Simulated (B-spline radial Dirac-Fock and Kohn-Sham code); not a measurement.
Electron momentum distribution of Rf³³⁺: Compton profiles

System: Rf³³⁺, configuration [Xe] 4f14 5d3 (predicted ground configuration).

Model: the impulse approximation on relativistic Hartree-Fock (Dirac-Fock) wave functions, averaged over the configuration. Program: a radial atomic solver. pz is in atomic units of momentum; subshell profiles are per electron, for a selection of subshells; open shells are spread over both j values by their weights.

```
  pz   J total   J 3p3/2   J 4p3/2   J 5p1/2   J 5d5/2
   0     3.487    0.0324    0.0653     0.107    0.0940
0.46     3.473    0.0324    0.0653     0.107    0.0940
0.68     3.457    0.0324    0.0653     0.107    0.0940
   1     3.422    0.0324    0.0653     0.107    0.0939
 1.5     3.336    0.0324    0.0650     0.104    0.0936
 2.2     3.155    0.0324    0.0641    0.0950    0.0913
 3.2     2.804    0.0322    0.0605    0.0707    0.0795
 4.6     2.309    0.0317    0.0503    0.0329    0.0466
 6.8     1.792    0.0298    0.0281    0.0115    0.0111
  10     1.217    0.0240   0.00827   0.00888   0.00719
  15    0.6374    0.0123   0.00524   0.00157   0.00190
  22    0.3086   0.00317   0.00222   0.00108  0.000614
  32    0.1338   0.00145  0.000402  0.000215  0.000378
  47   0.05083   0.00108  0.000319  7.03e-05  7.10e-05
  68   0.01870  0.000344  0.000109  4.66e-05  6.77e-06
 100  0.006684  5.46e-05  1.72e-05  1.38e-05    < 1e-6
 150  0.002178  5.43e-06  1.68e-06  2.67e-06    < 1e-6
```

J(0) = 3.487. The 5p3/2 subshell gives the largest part, 14 %.

Mean momentum ⟨p⟩ by subshell (a.u.): 1s1/2 145, 2s1/2 51.2, 2p1/2 65.6, 2p3/2 47.8, 3s1/2 24.6, 3p1/2 29.2, 3p3/2 24.0, 3d3/2 28.7, 3d5/2 27.3, 4s1/2 13.4, 4p1/2 15.1, 4p3/2 13.0, 4d3/2 14.7, 4d5/2 14.1, 4f5/2 15.8, 4f7/2 15.5, 5s1/2 7.65, 5p1/2 8.34, 5p3/2 7.50, 5d3/2 8.13, 5d5/2 7.91.

Values without a named source are computed, but for edge energies of neutral atoms, which are taken from tables.
